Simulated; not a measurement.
A set of 12 reactions (ligand exchange), with CCSD(T)/CBS values in kJ/mol:

```tsv
reaction	ΔE
`C=C=[C](F)[SnH3]` + `CCS` → `CC[S][SnH3]` + `C=C=CF`	-69.9
`[CH3][Zr]([NH2])([NH2])[Cl]` + NH₃ → `[CH3][Zr]([NH2])([NH2])[NH2]` + HCl	116.0
`CO[SiH](F)[SiH3]` + `N[SiH](N)Cl` → `N[SiH](Cl)N[SiH3]` + `CO[SiH2]F`	-63.5
`[SiH3]C[O][AlH][SiH3]` + `N=C[SeH]` → `[SiH3]/N=C\[SeH]` + `[AlH2][O]C[SiH3]`	-37.2
`[CH3][Ge]([F])([F])[SiH3]` + `O[Si]Br` → `[SiH3]O[Si]Br` + `[CH3][GeH]([F])[F]`	-84.2
`O[SiH2]O[SiH](O)O` + `S[SiH2]Cl` → `O[SiH2]S[SiH2]Cl` + `O[SiH](O)O`	54.7
`N[CH2][Zn][SiH3]` + `OB(O)[SiH3]` → `OB([SiH3])O[SiH3]` + `N[CH2][ZnH]`	-81.1
`O[SiH2]O[SiH](O)O` + `O[Si](F)(F)F` → `O[SiH](O)O[Si](F)(F)F` + `O[SiH2]O`	0.4
`FBN([SiH3])[SiH3]` + `O[SiH](Br)O[SiH3]` → `[SiH3]O[SiH](Br)O[SiH3]` + `FBN[SiH3]`	-58.9
`C=N[SiH](C)[SiH3]` + `[NH2][GaH][SiH3]` → `[SiH3][NH][GaH][SiH3]` + `C=N[SiH2]C`	-59.4
`[OH][GeH]([F])[SiH3]` + `[CH3][Ga]([CH3])[OH]` → `[CH3][Ga]([CH3])[O][SiH3]` + `[OH][GeH2][F]`	-90.9
`BC1=C[SiH2]O1` + `CN[SiH3]` → `BN(C)[SiH3]` + `C1=C[SiH2]O1`	-127.0
```

Computed with an electronic-structure code on PBE0-D4/def2-TZVP structures; ΔE is electronic, products minus reactants. CCSD(T)/CBS is the MP2 limit (def2-TZVPP, def2-QZVPP) plus CCSD(T) − MP2 in def2-TZVPP, frozen cores. This one scheme is used for every species. DFT in def2-TZVPP. B3LYP here is the variant with VWN-RPA as its local correlation; programs differ in this. Elements past krypton have def2 core potentials. For Br, Ga, Ge, Se, Sn, Zr outer-core shells are correlated without core-valence functions, which leaves a few kJ/mol of doubt a bond. Scalar relativity is left out up to krypton. One conformer a species, not always the lowest.

Question: Give the mean, mean absolute and largest difference (level minus CCSD(T)/CBS, kJ/mol) for: PBE-D4, r2SCAN-D4, PBE0-D4, ωB97X-V, ωB97M-V, r2SCAN, PBE0, B3LYP, MP2/def2-TZVPP, SCS-MP2/def2-TZVPP, CCSD/def2-TZVPP, CCSD(T)/def2-TZVPP, MP2/CBS(def2), CCSD/CBS(def2). (Estimate.)

Answer: The calculation gave: 
```
             level  mean  mean absolute  largest
            PBE-D4  10.5           13.4     26.1
         r2SCAN-D4   3.4            4.1      8.6
           PBE0-D4   6.8            8.7     16.2
           ωB97X-V   1.5            2.1      5.0
           ωB97M-V  -0.5            1.5      2.9
            r2SCAN   3.8            4.3      9.3
              PBE0   7.9            9.4     19.2
             B3LYP   2.7            4.7      8.7
    MP2/def2-TZVPP  -4.6            5.8    -10.8
SCS-MP2/def2-TZVPP  -5.6            7.2    -13.5
   CCSD/def2-TZVPP  -1.1            3.6      7.0
CCSD(T)/def2-TZVPP  -0.2            2.3      6.3
     MP2/CBS(def2)  -4.4            5.2    -13.1
    CCSD/CBS(def2)  -0.9            1.9      3.8
```

The largest T1 diagnostic in the set is 0.015, for `[CH3][Zr]([NH2])([NH2])[NH2]` (customary mark 0.02).

CCSD(T)/CBS is a level of theory with its own doubt, and the functionals carry their triple-zeta basis error, so these figures describe this set and don't rank the functionals.

Wall times of runs on species here (2 to 14 atoms): PBE-D4/def2-TZVPP single point (47 runs), 0.25 to 16 s each on 2 to 4 threads, plus one NVIDIA H100 GPU for 5 of the runs; PBE0-D4/def2-TZVPP single point (47 runs), 0.2 to 16 s each on 2 to 4 threads, plus one NVIDIA H100 GPU for 5 of the runs; B97M-V/def2-TZVPP single point (35 runs), 0.7 to 32 s each on 2 to 4 threads, plus one NVIDIA H100 GPU for 3 of the runs; wB97M-V/def2-TZVPP single point (47 runs), 0.8 to 30 s each on 2 to 4 threads, plus one NVIDIA H100 GPU for 5 of the runs; PBE0-D4/def2-TZVP relaxation (47 runs), 0.65 s to 4.5 min each on 2 to 4 threads, plus one NVIDIA H100 GPU for 7 of the runs; PBE0-D4/def2-TZVP vibrational analysis (35 runs), 1.5 s to 3.8 min each on 2 to 4 threads, plus one NVIDIA H100 GPU for 3 of the runs. They ran on various AMD EPYC, Arm Neoverse and Intel Xeon processors (where recorded). Some hosts and some GPUs were shared, so the times are rough. The program was a development build.
